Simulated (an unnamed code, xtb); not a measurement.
System: SnH5, net charge -1, singlet state. SMILES: [SnH5-]

Atoms: Sn1, H2, H3, H4, H5, H6. Bonds: Sn1-H2, Sn1-H3, Sn1-H4, Sn1-H5, Sn1-H6.

Optimised bond lengths (Å) and angles (degrees) at several levels: GFN2-xTB with xtb; PBE0/def2-TZVP with the unnamed code; wB97X-V/def2-TZVP with the unnamed code.

```json
[
 {"coordinate": "Sn1-H2", "GFN2-xTB": "1.884", "PBE0/def2-TZVP": "1.874", "wB97X-V/def2-TZVP": "1.872"},
 {"coordinate": "Sn1-H4", "GFN2-xTB": "1.786", "PBE0/def2-TZVP": "1.770", "wB97X-V/def2-TZVP": "1.760"},
 {"coordinate": "H2-Sn1-H3", "GFN2-xTB": "179.9", "PBE0/def2-TZVP": "180.0", "wB97X-V/def2-TZVP": "180.0"},
 {"coordinate": "H2-Sn1-H4", "GFN2-xTB": "89.8", "PBE0/def2-TZVP": "90.0", "wB97X-V/def2-TZVP": "90.0"}
]
```
